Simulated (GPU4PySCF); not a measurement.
C₉H₁₄O₃Si, SMILES CO[Si](OC)(OC)c1ccccc1. Geometry optimised at ωB97X-D3(BJ)/def2-TZVP. The isomer is the one that the SMILES or the coordinates give; other isomers of the formula were not compared. The values are those of a single conformer.

Computed equilibrium geometry at ωB97X-D3(BJ)/def2-TZVP (GPU4PySCF confirms it by a frequency run) as bond lengths and angles (one conformer of several):
Atoms: C1 O2 Si3 O4 C5 O6 C7 C8 C9 C10 C11 C12 C13 H14 H15 H16 H17 H18 H19 H20 H21 H22 H23 H24 H25 H26 H27. Bonded distances (Å): C1–O2 1.418, C1–H14 1.095, C1–H15 1.091, C1–H16 1.096, O2–Si3 1.635, Si3–O4 1.641, Si3–O6 1.635, Si3–C8 1.853, O4–C5 1.419, C5–H17 1.095, C5–H18 1.091, C5–H19 1.095, O6–C7 1.418, C7–H20 1.096, C7–H21 1.091, C7–H22 1.095, C8–C9 1.396, C8–C13 1.399, C9–C10 1.390, C9–H23 1.085, C10–C11 1.389, C10–H24 1.085, C11–C12 1.390, C11–H25 1.085, C12–C13 1.388, C12–H26 1.085, C13–H27 1.087. Bond angles (°): O2–C1–H14 111.1, O2–C1–H15 108.1, O2–C1–H16 111.3, H14–C1–H15 108.9, H14–C1–H16 108.6, H15–C1–H16 108.8, C1–O2–Si3 121.2, O2–Si3–O4 111.7, O2–Si3–O6 103.0, O2–Si3–C8 112.5, O4–Si3–O6 111.8, O4–Si3–C8 105.6, O6–Si3–C8 112.4, Si3–O4–C5 121.7, O4–C5–H17 111.1, O4–C5–H18 108.2, O4–C5–H19 111.1, H17–C5–H18 109.0, H17–C5–H19 108.5, H18–C5–H19 109.0, Si3–O6–C7 121.3, O6–C7–H20 111.2, O6–C7–H21 108.1, O6–C7–H22 111.2, H20–C7–H21 108.8, H20–C7–H22 108.6, H21–C7–H22 108.9, Si3–C8–C9 122.4, Si3–C8–C13 119.1, C9–C8–C13 118.4, C8–C9–C10 120.8, C8–C9–H23 119.3, C10–C9–H23 119.9, C9–C10–C11 120.0, C9–C10–H24 120.0, C11–C10–H24 120.0, C10–C11–C12 120.0, C10–C11–H25 120.0, C12–C11–H25 120.0, C11–C12–C13 119.8, C11–C12–H26 120.1, C13–C12–H26 120.1, C8–C13–C12 121.0, C8–C13–H27 119.6, C12–C13–H27 119.4.
Charge 0, spin multiplicity 1.
